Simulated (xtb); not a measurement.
xtb input (GFN1-xTB):

```bash
xtb mol.xyz --gfn 1 --sp --chrg -1 --uhf 0
```
mol.xyz:
```
4

Sn    -0.03671029     0.03918510    -0.01708420
H      0.48868748    -1.34950674    -1.04798386
H     -0.31208782    -1.02448347     1.41819917
H      1.65891466     0.41473540     0.48399458
```

Output:

```
-----------------------------------------------------------
     |                   =====================                   |
     |                           x T B                           |
     |                   =====================                   |
     |                         S. Grimme                         |
     |          Mulliken Center for Theoretical Chemistry        |
     |                    University of Bonn                     |
      -----------------------------------------------------------

   xtb is free software: you can redistribute it and/or modify it under
   the terms of the GNU Lesser General Public License as published by
   the Free Software Foundation, either version 3 of the License, or
   (at your option) any later version.

   xtb is distributed in the hope that it will be useful,
   but WITHOUT ANY WARRANTY; without even the implied warranty of
   MERCHANTABILITY or FITNESS FOR A PARTICULAR PURPOSE.  See the
   GNU Lesser General Public License for more details.

   Cite this work as:
   * C. Bannwarth, E. Caldeweyher, S. Ehlert, A. Hansen, P. Pracht,
     J. Seibert, S. Spicher, S. Grimme, WIREs Comput. Mol. Sci., 2020, 11,
     e01493. DOI: 10.1002/wcms.1493

   for GFN2-xTB:
   * C. Bannwarth, S. Ehlert and S. Grimme., J. Chem. Theory Comput., 2019,
     15, 1652-1671. DOI: 10.1021/acs.jctc.8b01176
   for GFN1-xTB:
   * S. Grimme, C. Bannwarth, P. Shushkov, J. Chem. Theory Comput., 2017,
     13, 1989-2009. DOI: 10.1021/acs.jctc.7b00118
   for GFN0-xTB:
   * P. Pracht, E. Caldeweyher, S. Ehlert, S. Grimme, ChemRxiv, 2019, preprint.
     DOI: 10.26434/chemrxiv.8326202.v1
   for GFN-FF:
   * S. Spicher and S. Grimme, Angew. Chem. Int. Ed., 2020, 59, 15665-15673.
     DOI: 10.1002/anie.202004239

   for ALPB and GBSA implicit solvation:
   * S. Ehlert, M. Stahn, S. Spicher, S. Grimme, J. Chem. Theory Comput.,
     2021, 17, 4250-4261. DOI: 10.1021/acs.jctc.1c00471

   for ddCOSMO and CPCM-X implicit solvation:
   * M. Stahn, S. Ehlert, S. Grimme, J. Phys. Chem. A,
     2023, XX, XXXX-XXXX. DOI: 10.1021/acs.jpca.3c04382

   for DFT-D4:
   * E. Caldeweyher, C. Bannwarth and S. Grimme, J. Chem. Phys., 2017,
     147, 034112. DOI: 10.1063/1.4993215
   * E. Caldeweyher, S. Ehlert, A. Hansen, H. Neugebauer, S. Spicher,
     C. Bannwarth and S. Grimme, J. Chem. Phys., 2019, 150, 154122.
     DOI: 10.1063/1.5090222
   * E. Caldeweyher, J.-M. Mewes, S. Ehlert and S. Grimme, Phys. Chem. Chem. Phys.
     2020, 22, 8499-8512. DOI: 10.1039/D0CP00502A

   for sTDA-xTB:
   * S. Grimme and C. Bannwarth, J. Chem. Phys., 2016, 145, 054103.
     DOI: 10.1063/1.4959605

   in the mass-spec context:
   * V. Asgeirsson, C. Bauer and S. Grimme, Chem. Sci., 2017, 8, 4879.
     DOI: 10.1039/c7sc00601b
   * J. Koopman and S. Grimme, ACS Omega 2019, 4, 12, 15120-15133.
     DOI: 10.1021/acsomega.9b02011

   for metadynamics refer to:
   * S. Grimme, J. Chem. Theory Comput., 2019, 155, 2847-2862
     DOI: 10.1021/acs.jctc.9b00143

   for SPH calculations refer to:
   * S. Spicher and S. Grimme, J. Chem. Theory Comput., 2021, 17, 1701-1714
     DOI: 10.1021/acs.jctc.0c01306

   for ONIOM refer to:
   * C. Plett, A. Katbashev, S. Ehlert, S. Grimme, M. Bursch,
     Phys. Chem. Chem. Phys., 2023, 25, 17860-17868. DOI: 10.1039/D3CP02178E

   for DIPRO refer to:
   * J. Kohn, N. Gildemeister, S. Grimme, D. Fazzi, A. Hansen,
     J. Chem. Phys., 2023, just accepted.

   for PTB refer to:
   * S. Grimme, M. Mueller, A. Hansen, J. Chem. Phys., 2023, 158, 124111.
     DOI: 10.1063/5.0137838

   with help from (in alphabetical order)
   P. Atkinson, C. Bannwarth, F. Bohle, G. Brandenburg, E. Caldeweyher
   M. Checinski, S. Dohm, S. Ehlert, S. Ehrlich, I. Gerasimov, C. Hölzer
   A. Katbashev, J. Kohn, J. Koopman, C. Lavigne, S. Lehtola, F. März, M. Müller,
   F. Musil, H. Neugebauer, J. Pisarek, C. Plett, P. Pracht, F. Pultar,
   J. Seibert, P. Shushkov, S. Spicher, M. Stahn, M. Steiner, T. Strunk,
   J. Stückrath, T. Rose, and J. Unsleber

   ID    Z sym.   atoms
    1   50 Sn     1
    2    1 H      2-4

           -------------------------------------------------
          |                Calculation Setup                |
           -------------------------------------------------

           -------------------------------------------------
          |                 G F N 1 - x T B                 |
           -------------------------------------------------

        Reference                      10.1021/acs.jctc.7b00118
      * Hamiltonian:
        H0-scaling (s, p, d)           1.850000    2.250000    2.000000
        zeta-weighting                 0.000000
      * Dispersion:
        s8                             2.400000
        a1                             0.630000
        a2                             5.000000
        s9                             0.000000
      * Repulsion:
        kExp                           1.500000
        rExp                           1.000000
      * Coulomb:
        alpha                          2.000000
        third order                    atomic
        anisotropic                    false
      * Halogen bond correction:
        rad-scale                      1.300000
        damping                        0.440000

          ...................................................
          :                      SETUP                      :
          :.................................................:
          :  # basis functions                  16          :
          :  # atomic orbitals                  15          :
          :  # shells                            9          :
          :  # electrons                         8          :
          :  # halogen bonds                     0          :
          :  max. iterations                   250          :
          :  Hamiltonian                  GFN1-xTB          :
          :  restarted?                      false          :
          :  GBSA solvation                  false          :
          :  PC potential                    false          :
          :  electronic temp.          300.0000000     K    :
          :  accuracy                    1.0000000          :
          :  -> integral cutoff          0.2500000E+02      :
          :  -> integral neglect         0.1000000E-07      :
          :  -> SCF convergence          0.1000000E-05 Eh   :
          :  -> wf. convergence          0.2000000E-04 e    :
          :  Broyden damping             0.4000000          :
          :  net charge                         -1          :
          :  unpaired electrons                  0          :
          ...................................................

 iter      E             dE          RMSdq      gap      omega  full diag
   1     -4.2943702 -0.429437E+01  0.236E+00    7.00       0.0  T
   2     -4.3089766 -0.146064E-01  0.118E+00    6.59       1.0  T
   3     -4.3090604 -0.837860E-04  0.805E-01    6.56       1.0  T
   4     -4.3090642 -0.380781E-05  0.810E-03    6.54       6.2  T
   5     -4.3090642 -0.107569E-07  0.476E-03    6.54      10.5  T
   6     -4.3090642 -0.217932E-10  0.149E-05    6.54    3347.4  T
   7     -4.3090642 -0.122569E-12  0.586E-08    6.54  100000.0  T

   *** convergence criteria satisfied after 7 iterations ***

         #    Occupation            Energy/Eh            Energy/eV
      -------------------------------------------------------------
         1        2.0000           -0.6076495             -16.5350
         2        2.0000           -0.1918977              -5.2218
         3        2.0000           -0.1918977              -5.2218
         4        2.0000           -0.1399146              -3.8073 (HOMO)
         5                          0.1005110               2.7350 (LUMO)
         6                          0.1005110               2.7350
         7                          0.1968879               5.3576
         8                          0.1968879               5.3576
         9                          0.2125408               5.7835
       ...                                ...                  ...
        15                          1.0925577              29.7300
      -------------------------------------------------------------
                  HL-Gap            0.2404255 Eh            6.5423 eV
             Fermi-level           -0.0197018 Eh           -0.5361 eV

 SCC (total)                   0 d,  0 h,  0 min,  0.005 sec
 SCC setup                      ...        0 min,  0.000 sec (  4.398%)
 Dispersion                     ...        0 min,  0.000 sec (  1.515%)
 classical contributions        ...        0 min,  0.000 sec (  1.016%)
 integral evaluation            ...        0 min,  0.001 sec ( 18.566%)
 iterations                     ...        0 min,  0.002 sec ( 42.991%)
 molecular gradient             ...        0 min,  0.001 sec ( 24.163%)
 printout                       ...        0 min,  0.000 sec (  6.653%)

         :::::::::::::::::::::::::::::::::::::::::::::::::::::
         ::                     SUMMARY                     ::
         :::::::::::::::::::::::::::::::::::::::::::::::::::::
         :: total energy              -4.305293629377 Eh    ::
         :: gradient norm              0.030714977514 Eh/a0 ::
         :: HOMO-LUMO gap              6.542311917114 eV    ::
         ::.................................................::
         :: SCC energy                -4.309064214354 Eh    ::
         :: -> electrostatic           0.131238044749 Eh    ::
         :: repulsion energy           0.004321103368 Eh    ::
         :: dispersion energy         -0.000550518391 Eh    ::
         :: halogen bond corr.         0.000000000000 Eh    ::
         :: add. restraining           0.000000000000 Eh    ::
         :: total charge              -1.000000000000 e     ::
         :::::::::::::::::::::::::::::::::::::::::::::::::::::

           -------------------------------------------------
          |                Property Printout                |
           -------------------------------------------------

    * Orbital Energies and Occupations

         #    Occupation            Energy/Eh            Energy/eV
      -------------------------------------------------------------
         1        2.0000           -0.6076495             -16.5350
         2        2.0000           -0.1918977              -5.2218
         3        2.0000           -0.1918977              -5.2218
         4        2.0000           -0.1399146              -3.8073 (HOMO)
         5                          0.1005110               2.7350 (LUMO)
         6                          0.1005110               2.7350
         7                          0.1968879               5.3576
         8                          0.1968879               5.3576
         9                          0.2125408               5.7835
        10                          0.2170110               5.9052
        11                          0.2170110               5.9052
        12                          0.2204381               5.9984
        13                          0.3925618              10.6821
        14                          1.0925577              29.7300
        15                          1.0925577              29.7300
      -------------------------------------------------------------
                  HL-Gap            0.2404255 Eh            6.5423 eV
             Fermi-level           -0.0197018 Eh           -0.5361 eV

  Mulliken/CM5 charges         n(s)   n(p)   n(d)
     1Sn   -0.35604 -0.46451   1.944  2.344  0.067
     2H    -0.21465 -0.17850   1.215  0.000  0.000
     3H    -0.21465 -0.17850   1.215  0.000  0.000
     4H    -0.21465 -0.17850   1.215  0.000  0.000

Wiberg/Mayer (AO) data.
largest (>0.10) Wiberg bond orders for each atom

 ---------------------------------------------------------------------------
Note: The following floating-point exceptions are signalling: IEEE_DENORMAL
normal termination of xtb
     #   Z sym  total        # sym  WBO       # sym  WBO       # sym  WBO
 ---------------------------------------------------------------------------
     1  50 Sn   2.825 --     4 H    0.942     2 H    0.942     3 H    0.942
     2   1 H    0.957 --     1 Sn   0.942
     3   1 H    0.957 --     1 Sn   0.942
     4   1 H    0.957 --     1 Sn   0.942
 ---------------------------------------------------------------------------

Topologies differ in total number of bonds
Writing topology from bond orders to xtbtopo.mol

 dipole moment from electron density (au)
     X       Y       Z
  -0.9186   0.9805  -0.4275  total (Debye):    3.584

           -------------------------------------------------
          | TOTAL ENERGY               -4.305293629377 Eh   |
          | GRADIENT NORM               0.030714977514 Eh/α |
          | HOMO-LUMO GAP               6.542311917114 eV   |
           -------------------------------------------------

------------------------------------------------------------------------
------------------------------------------------------------------------
 total:
 SCF:
```
